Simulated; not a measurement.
Results of a calculation; reference values are marked as such.
Question: All-electron atom: Og in [Rn] 5f14 6d10 7s2 7p6 (a chosen configuration; the ground configuration is not known). Code: a radial shooting solver on a logarithmic mesh with Libxc functionals. Model: Dirac Kohn-Sham, BP86, spin-unpolarised, spherical densities, finite nucleus; Fermi nuclear charge, rms radius 6.14 fm (estimated from 0.836 A^(1/3) + 0.57 fm). Some entries of the table are withheld. Estimate them.

orbital  occ.  eigenvalue (eV)  <1/r> (bohr^-1)
1s1/2       2        -221571.2            214.9
2s1/2       2        -46275.99            58.90
2p1/2       2        -45396.10            60.83
2p3/2       4        -30617.40            30.64
3s1/2       2        -12566.75            20.23
3p1/2       2              (1)            20.58
3p3/2       4              (2)            12.58
3d3/2       4        -7634.400            12.47
3d5/2       6        -7064.646            11.44
4s1/2       2        -3698.900            8.507
4p1/2       2        -3443.167            8.520
4p3/2       4        -2397.101            5.822
4d3/2       4        -1986.746            5.654
4d5/2       6        -1828.909            5.282
4f5/2       6        -1292.992            5.076
4f7/2       8        -1245.761            4.938
5s1/2       2        -1021.713            3.933
5p1/2       2        -901.8599              (3)
5p3/2       4        -590.5251              (4)
5d3/2       4        -412.7275              (5)
5d5/2       6        -370.6070              (6)
6s1/2       2        -218.3174            1.801
6p1/2       2        -171.1408            1.703
5f5/2       6        -157.2188            2.139
5f7/2       8        -147.4267            2.083
6p3/2       4         -96.7108            1.262
6d3/2       4         -39.2798            1.038
6d5/2       6         -32.3257           0.9673
7s1/2       2         -27.1021           0.7320
7p1/2       2         -14.7537              (7)
7p3/2       4          -5.6381              (8)

Answer: 
(1) 3p1/2 eigenvalue (eV): -12074.25
(2) 3p3/2 eigenvalue (eV): -8467.279
(3) 5p1/2 <1/r> (bohr^-1): 3.860
(4) 5p3/2 <1/r> (bohr^-1): 2.818
(5) 5d3/2 <1/r> (bohr^-1): 2.623
(6) 5d5/2 <1/r> (bohr^-1): 2.468
(7) 7p1/2 <1/r> (bohr^-1): 0.6266
(8) 7p3/2 <1/r> (bohr^-1): 0.4247

Run time: the run behind this took 0.2 s of wall time on one thread (processor not recorded).
